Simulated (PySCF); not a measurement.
Input for PySCF:
```python
from pyscf import gto, scf, dft

mol = gto.M(
    atom='''
Cl    1.85834472   -0.43964347   -0.16627542
Si    0.00366610   -0.01083797    0.52515717
Cl   -1.31430510   -1.38571251   -0.16365187
Cl   -0.54705876    1.83428137   -0.10255510
''',
    basis='pcseg-1',
    spin=1,
    verbose=4,
)

mf = dft.UKS(mol)
mf.xc = 'b3lyp'
mf.kernel()
mf.analyze()
```

Problem. What does this run give for the <S^2>, total energy, nuclear repulsion energy, dipole moment?

Solution. 
```yaml
"<S^2>": 0.751
total_energy: -1670.192416 Ha
nuclear_repulsion_energy: 325.1373 Eh
dipole_moment: 0.73 D
```

These values belong to the state on which the SCF converged, which isn't shown to be the lowest.
